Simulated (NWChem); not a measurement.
```csv
,SMILES,formula,geometry optimised at
A,[Cl][Be][Br],BeBrCl,PBE0/def2-SVP
B,[TeH][SeH],H2TeSe,PBE0/def2-SVP
C,[Cl][Be][I],BeICl,PBE0/def2-SVP
D,[Be]([F])[Cl],BeClF,PBE0/def2-SVP
```

Rank by vertical ionisation energy (ΔSCF), lowest first, as NWChem gives it at PBE0/def2-SVP; def2 core potentials past Kr.

B (8.80 eV), C (10.53 eV), A (11.40 eV), D (12.74 eV)
